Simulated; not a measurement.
Es98+, 1 electrons, occupied as 1s0.75 2s0.25 (fractional occupations, a model configuration). All-electron calculation, Dirac Kohn-Sham, PBE, spin-unpolarised, spherical densities, finite nucleus; Fermi nuclear charge, rms radius 5.85 fm (estimated from 0.836 A^(1/3) + 0.57 fm). Program: a radial shooting solver on a logarithmic mesh with Libxc functionals.

Radial electron density D(r) = 4 pi r^2 rho(r):

r (bohr)   D(r) (e/bohr)
0.0005603          5.280
0.0006734          6.710
0.0008095          8.475
0.000973           10.63
0.00117            13.23
0.001406           16.33
0.00169            19.95
0.002031           24.08
0.002442           28.65
0.002935           33.51
0.003528           38.40
0.00424            42.94
0.005097           46.63
0.006176           48.93
0.007423           49.05
0.008923           46.71
0.01073            41.84
0.01289            34.90
0.0155             26.87
0.01863            19.11
0.02239            12.90
0.02691            8.936
0.03235            7.007
0.03889            6.168
0.04674            5.359
0.05664            4.003
0.06808            2.437
0.08183            1.139
0.09836           0.3889
0.1182           0.09156
0.1421           0.01387
0.1708          0.001242

D(r) has 1 maximum, at r = 0.00685 bohr.

The run behind this took 0.04 s (wall time) on one thread (processor not recorded).
